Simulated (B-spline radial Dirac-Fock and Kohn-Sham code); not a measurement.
X-ray scattering factor of At⁵⁹⁺

System: the At⁵⁹⁺ ion in the configuration [Ar] 3d8.

Input file task.json (cfg lists n, l and occupation; rrms is the nuclear radius in fm):

```json
{"items": [{
  "Z": 85,
  "q": 59,
  "cfg": [[1, 0, 2], [2, 0, 2], [2, 1, 6], [3, 0, 2], [3, 1, 6], [3, 2, 8]],
  "A": 210,
  "rrms": 5.5391,
  "do": ["scatter"],
  "s": [0.0, 0.08, 0.09, 0.11, 0.14, 0.17, 0.2, 0.25, 0.3, 0.37, 0.44, 0.54, 0.66, 0.8, 0.97, 1.18, 1.43, 1.74, 2.11, 2.57, 3.12, 3.8, 4.61],
  "pz": [0, 0.1, 0.15, 0.22, 0.32, 0.46, 0.68, 1.0, 1.5, 2.1, 3.1, 4.6, 6.8, 9.9, 15.0, 21.0, 31.0, 46.0, 67.0, 99.0, 140.0],
  "hv_scatter": [1000, 2000, 8047.8, 20000, 30000, 50000, 100000, 500000]
}]}
```

Launch: `python xray_run.py task.json out`

Calculated with a radial atomic solver, using relativistic Hartree-Fock (Dirac-Fock) wave functions, averaged over the configuration. f₀ is the Fourier transform of the spherical electron density, S the Waller-Hartree incoherent function, and s = sin θ/λ.

```
s (Å⁻¹)      f₀       S
      0  26.000   0.000
   0.08  25.978   0.019
   0.09  25.972   0.024
   0.11  25.958   0.036
   0.14  25.932   0.059
   0.17  25.900   0.087
    0.2  25.861   0.120
   0.25  25.784   0.187
    0.3  25.690   0.269
   0.37  25.530   0.407
   0.44  25.338   0.571
   0.54  25.012   0.851
   0.66  24.544   1.250
    0.8  23.899   1.794
   0.97  22.992   2.551
   1.18  21.721   3.595
   1.43  20.056   4.937
   1.74  17.884   6.649
   2.11  15.330   8.630
   2.57  12.475  10.853
   3.12   9.774  13.087
    3.8   7.532  15.277
   4.61   6.025  17.278
```

f₀ starts at the number of electrons, 26, and has fallen to half at s ≈ 2.49 Å⁻¹. The sum of ⟨r²⟩ over the electrons is 0.4719 bohr².
